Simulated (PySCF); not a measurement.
Gas-phase reaction: 2 C6H5OH (phenol) + 3 (CH3)2SiH2 ⇌ 2 (CH3)3SiOH + vinylsilane + 5 C2H2 (acetylene)

Computed with PySCF (xtb for GFN2) and rigid-rotor harmonic-oscillator thermochemistry at 1 bar. † marks an energy on the PBE0/def2-TZVP geometry and frequencies; other levels use their own. 6-31G* has spherical d functions here. All species are closed-shell singlets. B3LYP is the form with VWN-RPA correlation. The harmonic model lacks anharmonicity and excited electronic states, which grow with temperature; levels with a mode under 35 cm⁻¹ are left out. Internal rotation in C6H5OH (phenol), (CH3)2SiH2, (CH3)3SiOH, vinylsilane is treated as a harmonic vibration of one conformer, which makes the entropy rough.

ΔH° and ΔS° at 298 K: B3LYP/6-31G* 911 kJ, 520 J/K; B3LYP/def2-TZVP† 747 kJ, 514 J/K; GFN2-xTB 993 kJ, 535 J/K; HF/6-31G* 784 kJ, 504 J/K; PBE/def2-SVP 1020 kJ, 518 J/K.

Task: With the heat capacities included, give log10 K (1 bar) at 500, 600, 1000, 1800, 2000 K from B3LYP/6-31G*, B3LYP/def2-TZVP†, GFN2-xTB, HF/6-31G*, PBE/def2-SVP.

Result: 
```
T (K)  B3LYP/6-31G*  B3LYP/def2-TZVP†  GFN2-xTB  HF/6-31G*  PBE/def2-SVP
-----  ------------  ----------------  --------  ---------  ------------
500           -67.4             -50.7     -75.3      -55.1         -79.0
600           -51.3             -37.4     -57.8      -41.2         -60.9
1000          -18.7             -10.6     -22.5      -13.1         -24.7
1800            2.8               7.1       0.8        5.4          -0.7
2000            5.5               9.3       3.6        7.7           2.3
```
